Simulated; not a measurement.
The same atomization along the group B, Al, Ga, In.

Calculated with an electronic-structure code (gas phase, PBE0-D4/def2-TZVP geometries, no zero-point term in ΔE). CCSD(T)/CBS is the MP2 limit (def2-TZVPP, def2-QZVPP) plus CCSD(T) − MP2 in def2-TZVPP, frozen cores. This one scheme is used for every species, atoms too. No spin–orbit coupling; open shells (•) take unrestricted orbitals. Spin–orbit coupling would lower the free atoms: a little for Al, B, C, S; clearly for Ga; strongly for In. def2 core potentials past Kr. Bonds to Ga, In are less sure, by a few kJ/mol each and by 10 to 20 or more in all where they break to atoms, as the def2 sets lack core-valence functions. Scalar relativity is left out up to krypton. Each species was taken in one conformer, which may not be the lowest.

| reaction | CCSD(T)/CBS(def2) (kJ/mol) |
| --- | --- |
| `CSB(SC)SC` → 3 C• + B• + 9 H• + 3 S• | 5938 |
| `C[S][Al]([S]C)[S]C` → 3 C• + Al• + 9 H• + 3 S• | 5763 |
| `C[S][Ga]([S]C)[S]C` → 3 C• + Ga• + 9 H• + 3 S• | ? |
| `C[S][In]([S]C)[S]C` → 3 C• + In• + 9 H• + 3 S• | 5544 |

Problem. Fill in the missing values. (Best estimate.)

Solution. The program gave: `C[S][Ga]([S]C)[S]C` → 3 C• + Ga• + 9 H• + 3 S•: +5654.1 kJ/mol.

Largest T1 diagnostic: 0.018, for Al•.

For atomizations the MP2-based limit and the directly extrapolated one differ by several kJ/mol either way, and by 10 to 25 for some Ge, Se and Sn compounds, so smaller differences from it don't rank the levels.

Wall-clock times of runs on species here (16 atoms): PBE0-D4/def2-TZVPP single point (4 runs), 6.5 to 18 s each; MP2/def2-QZVPP single point (4 runs), 11 to 24 s each; PBE0-D4/def2-TZVP relaxation (4 runs), 41 s to 1.9 min each; PBE0-D4/def2-TZVP vibrational analysis (3 runs), 2.4 to 5.4 min each. They ran on one NVIDIA H100 GPU, with 2 threads of AMD EPYC 7R13. The hosts and some GPUs were shared with other jobs. The program was a development build.
